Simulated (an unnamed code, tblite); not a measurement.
Cost and result up the ladder for Cu(hfac)(PH3) (C₅H₄CuF₆O₂P) (19 atoms). The state is a singlet with charge 0. Geometry: PBE-D4/def2-SVP.

Cartesian coordinates in Å:
```
Cu 0.1576 -1.5869 0.7592
O 1.3521 -0.5633 -0.4330
C 1.0366 0.5822 -0.8788
C 2.1220 1.2060 -1.7851
F 2.4179 0.3701 -2.8015
F 3.2514 1.4140 -1.0739
F 1.7454 2.3903 -2.3184
C -0.1397 1.3231 -0.6405
C -1.1832 0.8722 0.1948
C -2.3998 1.8013 0.4086
F -3.5449 1.1423 0.1398
F -2.3621 2.9049 -0.3725
F -2.4448 2.2085 1.6963
O -1.2667 -0.2215 0.8327
H -0.2434 2.3023 -1.1198
P 0.3345 -3.5345 1.6412
H 1.6047 -4.0424 2.0717
H -0.0445 -4.6713 0.8562
H -0.3931 -3.8974 2.8231
```

The unnamed code on 2 threads of AMD EPYC 7R13 on a shared host and a share (18 GiB) of an NVIDIA H100 80GB HBM3; xTB runs through tblite on one thread. Times are rough, summed over both states, and most runs start from the orbitals of an earlier one. PBE0-D4/def2-TZVP serves as the yardstick here, not as an exact answer. The other state is a triplet.

The xTB rows come from tblite. Single mean-field runs in def2-TZVP are fitted with def2-universal-jkfit. HOMO above LUMO, or a gap near zero within one spin, warns that the state may not be the lowest or that an electron is smeared out.

xTB has no spin-polarisation term.

| level | functions | wall time |
| --- | --- | --- |
| GFN2-xTB | 74 | – |
| GFN1-xTB | 78 | – |
| PBE-D4/def2-TZVP | 509 | 20 s |
| r2SCAN-D4/def2-TZVP (with forces) | 509 | 26 s |
| PBE0-D4/def2-TZVP (with forces) | 509 | 27 s |

Estimate what each level gives for the vertical triplet (eV).


| level | vertical triplet (eV) | difference from PBE0-D4/def2-TZVP (eV) | remarks |
| --- | --- | --- | --- |
| GFN2-xTB | 2.53 | -0.18 | – |
| GFN1-xTB | 2.49 | -0.23 | – |
| PBE-D4/def2-TZVP | 2.66 | -0.05 | gap within one spin near zero (triplet) |
| r2SCAN-D4/def2-TZVP (with forces) | 2.64 | -0.07 | – |
| PBE0-D4/def2-TZVP (with forces) | 2.71 | 0.00 | – |
